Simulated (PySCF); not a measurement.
Species: C₂H₈ClGaO.
Bonds: C1–O2, O2–C3, O2–Ga4, Ga4–Cl5. Hydrogens: H6, H7, H8 on C1; H9, H10, H11 on C3; H12, H13 on Ga4.

The closed-shell SCF was solved with PySCF and density fitting under several settings on one GFN2-xTB geometry (grid level 2 and gas phase unless stated).

```tsv
settings	basis functions	SCF cycles	E (Eh)	HOMO (eV)	LUMO (eV)	dipole (D)
PBE0/ANO-RCC-VDZP, IEF-PCM acetonitrile, grid level 1, fitting basis def2-universal-jkfit	127	9	-2529.4098	-7.92	0.37	6.15
wB97X/cc-pVDZ, IEF-PCM dichloromethane, start guess atom, energy threshold 1e-11 Eh	127	13	-2541.3305	-10.13	2.42	5.97
```

Question: Estimate the rows for these settings: (1) revPBE/pcSseg-1, level shift 0.3 Eh; (2) OLYP/pcseg-1, fitting basis def2-universal-jkfit, damping 0.1 at the start, DIIS from the seventh cycle.

Answer: 
```csv
settings,basis functions,SCF cycles,E (Eh),HOMO (eV),LUMO (eV),dipole (D)
"revPBE/pcSseg-1, level shift 0.3 Eh",156,12,-2540.8274,-6.23,-0.44,5.12
"OLYP/pcseg-1, fitting basis def2-universal-jkfit, damping 0.1 at the start, DIIS from the seventh cycle",127,20,-2541.5687,-6.15,-0.29,5.09
```

Question: Over all rows, what range does the HOMO–LUMO gap span?

Answer: From 5.79 eV (revPBE/pcSseg-1, level shift 0.3 Eh) to 12.55 eV (wB97X/cc-pVDZ, IEF-PCM dichloromethane, start guess atom, energy threshold 1e-11 Eh). The functional of the narrowest has no exact exchange, that of the widest range-separated exact exchange.

Question: And the dipole moment?

Answer: From 5.09 D (OLYP/pcseg-1, fitting basis def2-universal-jkfit, damping 0.1 at the start, DIIS from the seventh cycle) to 6.15 D (PBE0/ANO-RCC-VDZP, IEF-PCM acetonitrile, grid level 1, fitting basis def2-universal-jkfit); the largest is 1.21 times the smallest, and the median is 5.54 D.

Whole jobs, the steps after the SCF included, on an Arm Neoverse V2 with one thread, no GPU, shared host:

```tsv
settings	work after the SCF	wall time	peak memory
PBE0/ANO-RCC-VDZP, IEF-PCM acetonitrile, grid level 1, fitting basis def2-universal-jkfit	shieldings, charges and field gradients	17 s	0.73 GiB
wB97X/cc-pVDZ, IEF-PCM dichloromethane, start guess atom, energy threshold 1e-11 Eh	shieldings, charges and field gradients	18 s	0.85 GiB
revPBE/pcSseg-1, level shift 0.3 Eh	shieldings, charges and field gradients	21 s	0.65 GiB
OLYP/pcseg-1, fitting basis def2-universal-jkfit, damping 0.1 at the start, DIIS from the seventh cycle	3 singlets by full TDDFT, 2 Tamm–Dancoff triplets, polarisability	20 s	0.49 GiB
```

ANO-RCC sets were contracted for a scalar-relativistic Hamiltonian, but ran non-relativistically here. Geometry: GFN2-xTB, one conformer.

Shape of the structure used: `[CH3:1][O+:2]([CH3:3])[GaH2-:4][Cl:5]`: C1–O2–Ga4–Cl5 97°.
